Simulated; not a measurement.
The numbers below are computed, except where a source is named.
Og, configuration [Rn] 5f14 6d10 7s2 7p6 (a chosen configuration; the ground configuration is not known).

Level of theory: Dirac Kohn-Sham, PBE, spin-unpolarised, spherical densities, finite nucleus; Fermi nuclear charge, rms radius 6.14 fm (estimated from 0.836 A^(1/3) + 0.57 fm) (a radial shooting solver on a logarithmic mesh with Libxc functionals).

Energy parts (hartree):
part                        energy
total                  -54842.3629
kinetic                 83817.7340
electron-nucleus      -156970.6915
Hartree                 19096.1360
exchange-correlation     -785.5413

Orbitals (lengths in bohr, moments of r in powers of bohr; <r^-3> diverges for s and p1/2; r(max) is where P^2 peaks):
1s1/2: occ. 2; eigenvalue (hartree) -8141.926; <r^4> 4.395e-08; r(max) 0.004508; small-component weight 2.36e-01
2s1/2: occ. 2; eigenvalue (hartree) -1700.465; <r^4> 5.037e-06; r(max) 0.03106; small-component weight 5.92e-02
2p1/2: occ. 2; eigenvalue (hartree) -1668.028; <r^4> 2.486e-06; r(max) 0.01922; small-component weight 6.05e-02
2p3/2: occ. 4; eigenvalue (hartree) -1125.071; <r^4> 9.223e-06; <r^-3> 91140; r(max) 0.03246; small-component weight 4.34e-02
3s1/2: occ. 2; eigenvalue (hartree) -461.7756; <r^4> 0.0001849; r(max) 0.09047; small-component weight 2.09e-02
3p1/2: occ. 2; eigenvalue (hartree) -443.6588; <r^4> 0.0001448; r(max) 0.08143; small-component weight 2.11e-02
3p3/2: occ. 4; eigenvalue (hartree) -311.1359; <r^4> 0.0003707; <r^-3> 25450; r(max) 0.1069; small-component weight 1.60e-02
3d3/2: occ. 4; eigenvalue (hartree) -280.5377; <r^4> 0.0002201; <r^-3> 4629; r(max) 0.08035; small-component weight 1.60e-02
3d5/2: occ. 6; eigenvalue (hartree) -259.6026; <r^4> 0.0002754; <r^-3> 2923; r(max) 0.08634; small-component weight 1.50e-02
4s1/2: occ. 2; eigenvalue (hartree) -135.9150; <r^4> 0.003454; r(max) 0.2010; small-component weight 8.25e-03
4p1/2: occ. 2; eigenvalue (hartree) -126.5131; <r^4> 0.003246; r(max) 0.1945; small-component weight 8.24e-03
4p3/2: occ. 4; eigenvalue (hartree) -88.07724; <r^4> 0.007202; <r^-3> 7658; r(max) 0.2405; small-component weight 6.28e-03
4d3/2: occ. 4; eigenvalue (hartree) -73.00096; <r^4> 0.006680; <r^-3> 1377; r(max) 0.2265; small-component weight 6.04e-03
4d5/2: occ. 6; eigenvalue (hartree) -67.20099; <r^4> 0.007999; <r^-3> 834.4; r(max) 0.2378; small-component weight 5.67e-03
4f5/2: occ. 6; eigenvalue (hartree) -47.50885; <r^4> 0.006262; <r^-3> 230.9; r(max) 0.1928; small-component weight 5.30e-03
4f7/2: occ. 8; eigenvalue (hartree) -45.77320; <r^4> 0.006805; <r^-3> 206.6; r(max) 0.1975; small-component weight 5.15e-03
5s1/2: occ. 2; eigenvalue (hartree) -37.53802; <r^4> 0.04806; r(max) 0.3980; small-component weight 3.23e-03
5p1/2: occ. 2; eigenvalue (hartree) -33.13260; <r^4> 0.05090; r(max) 0.3989; small-component weight 3.14e-03
5p3/2: occ. 4; eigenvalue (hartree) -21.69581; <r^4> 0.1100; <r^-3> 2277; r(max) 0.4832; small-component weight 2.33e-03
5d3/2: occ. 4; eigenvalue (hartree) -15.16299; <r^4> 0.1379; <r^-3> 377.0; r(max) 0.4949; small-component weight 2.08e-03
5d5/2: occ. 6; eigenvalue (hartree) -13.61546; <r^4> 0.1655; <r^-3> 223.7; r(max) 0.5173; small-component weight 1.93e-03
5f5/2: occ. 6; eigenvalue (hartree) -5.77365; <r^4> 0.2850; <r^-3> 49.34; r(max) 0.5416; small-component weight 1.51e-03
5f7/2: occ. 8; eigenvalue (hartree) -5.41385; <r^4> 0.3126; <r^-3> 43.48; r(max) 0.5531; small-component weight 1.45e-03
6s1/2: occ. 2; eigenvalue (hartree) -8.01658; <r^4> 0.7221; r(max) 0.7706; small-component weight 1.06e-03
6p1/2: occ. 2; eigenvalue (hartree) -6.28279; <r^4> 0.8920; r(max) 0.7984; small-component weight 9.65e-04
6p3/2: occ. 4; eigenvalue (hartree) -3.54908; <r^4> 2.190; <r^-3> 515.0; r(max) 0.9831; small-component weight 6.41e-04
6d3/2: occ. 4; eigenvalue (hartree) -1.43938; <r^4> 4.960; <r^-3> 64.15; r(max) 1.118; small-component weight 4.46e-04
6d5/2: occ. 6; eigenvalue (hartree) -1.18405; <r^4> 6.473; <r^-3> 36.23; r(max) 1.180; small-component weight 3.95e-04
7s1/2: occ. 2; eigenvalue (hartree) -0.99179; <r^4> 19.52; r(max) 1.628; small-component weight 2.26e-04
7p1/2: occ. 2; eigenvalue (hartree) -0.53766; <r^4> 37.71; r(max) 1.810; small-component weight 1.66e-04
7p3/2: occ. 4; eigenvalue (hartree) -0.20190; <r^4> 171.2; <r^-3> 51.08; r(max) 2.456; small-component weight 7.66e-05

The highest occupied level is 7p3/2 at -5.494 eV. Summed over all electrons, <r^2> = 98.82 bohr^2, which gives a Langevin (diamagnetic) susceptibility term of -78.3 x 10^-6 cm^3/mol.

Timing: the run behind this took 0.28 s (wall time) on one thread (processor not recorded).
